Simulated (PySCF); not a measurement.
Ga(Cl)2(OH) (Cl₂GaHO), SMILES [OH][Ga]([Cl])[Cl]. Atoms are numbered in the order given.

```xyz
5

Ga    -0.2656    -0.0047     0.0000
Cl     0.8308     1.8393     0.0000
Cl     0.7557    -1.8762     0.0000
O     -2.0389    -0.0128     0.0000
H     -2.4271     0.8734     0.0000
```
Charge 0, spin multiplicity 1.

Geometry optimised at B3LYP-D3(BJ)/def2-SVP. The values are those of a single conformer.

Level of theory: CAM-B3LYP/def2-TZVPD (PySCF).

ESP charges are fitted to the potential on shells at 1.4 to 2.0 van der Waals radii. Atomic charges (e):

```tsv
atom	ESP fit	meta-Löwdin	IAO
Ga1	0.71	(withheld)	0.97
Cl2	-0.25	(withheld)	-0.30
Cl3	-0.21	(withheld)	-0.28
O4	-0.61	(withheld)	-0.75
H5	0.36	(withheld)	0.37
```

Q: Some entries are withheld; supply them. (An estimate is asked for; the answer gives what the named calculation found.)

A: 
- Ga1, meta-Löwdin: 0.90
- Cl2, meta-Löwdin: -0.28
- Cl3, meta-Löwdin: -0.26
- O4, meta-Löwdin: -0.70
- H5, meta-Löwdin: 0.35
